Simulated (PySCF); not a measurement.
Finite-field polarisability of As⁺ (arsenic, charge +1)

[Ar] 3d10 4s2 4p2, high-spin 3P determinant. Calculation: PySCF 2.14, in aug-cc-pVTZ-PP with one added diffuse shell each of s, d, f type with ECP10MDF (7s5p5d3f, 68 functions); scalar relativity through the core potential. Frozen: 3s2 3p6 3d10. Energy changes in a uniform field (μhartree):

```csv
axis,F (au),HF,MP2,CCSD,CCSD(T)
x,0.0036,-102.817,-101.337,-100.922,-100.928
x,0.0072,-411.347,-405.435,-403.769,-403.794
y,0.0034,-100.958,-99.659,-99.293,-99.320
y,0.0068,-404.016,-398.824,-397.357,-397.464
```

By symmetry the remaining axis equals y.

Problem. Derive α along x at CCSD(T) from the two fields.

Solution. With ΔE = −αF²/2 − γF⁴/24, α = −(16 ΔE(F) − ΔE(2F))/(6F²) = 15.57 bohr³.

Problem. And the mean polarisability at each level?

Solution. The components xx, yy, zz at CCSD(T) are 15.57, 17.18, 17.18, the third axis being equal by symmetry to one of the two computed. Means: HF 16.93, MP2 16.71, CCSD 16.64, CCSD(T) 16.65 bohr³.
